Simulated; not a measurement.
Kinetic energies: the exact non-interacting value of the Kohn-Sham orbitals and orbital-free approximations, as 100 (|E| - |E exact|)/|E exact|, negative where the magnitude is too small. Species: Ne3+ [He] 2s2 2p3; Eu2+ [Xe] 4f7; Xe3+ [Kr] 4d10 5s2 5p3; Ga+ [Ar] 3d10 4s2; B+ [He] 2s2. Calculated with a radial shooting solver on a logarithmic mesh with Libxc functionals: non-relativistic Kohn-Sham, exchange-only PBE, spin-polarised, spherical densities, point nucleus. Every spin shell is full or empty, so the densities are truly spherical. Functionals are evaluated on that one density, not self-consistently.

\begin{tabular}{lrrrrr}
functional & Ne3+ & Eu2+ & Xe3+ & Ga+ & B+ \\ \hline
exact (hartree) & 124.012 & 10422.4 & 7229.10 & 1922.92 & 24.2019 \\
Thomas-Fermi & -8.63 & -5.02 & -5.19 & -6.26 & -10.37 \\
von Weizsacker & -24.42 & -61.50 & -59.45 & -51.19 & -8.22 \\
TF + vW & +66.94 & +33.48 & +35.36 & +42.55 & +81.40 \\
TF + vW/9 & -0.24 & -0.74 & -0.69 & -0.84 & -0.18 \\
TF + vW/5 & +6.48 & +2.68 & +2.92 & +3.50 & +7.98 \\
LC94 & +0.12 & -0.01 & +0.05 & -0.08 & -0.18 \\
APBEK & +0.20 & +0.03 & +0.10 & +0.01 & -0.16 \\
revAPBEK & +0.77 & +0.19 & +0.27 & +0.25 & +0.65 \\
Perdew 92 & -0.22 & -0.73 & -0.68 & -0.83 & -0.16 \\
Thakkar & +0.11 & -0.73 & -0.61 & -0.54 & +0.05 \\
Pearson & -2.77 & -0.93 & -0.91 & -1.25 & -4.39 \\
LKT & +41.32 & +17.48 & +18.63 & +23.06 & +52.76 \\
PG1 & +34.76 & +13.66 & +14.62 & +18.25 & +45.41 \\
DePristo-Kress & -0.51 & -0.20 & -0.12 & -0.17 & -1.62 \\
Ernzerhof & +1.09 & -0.50 & -0.42 & -0.46 & +1.83 \\
\end{tabular}

Time and hardware: 5 timed runs behind this needed 0.05 to 0.18 s of wall time each (median 0.13 s), on one thread (processor not recorded).
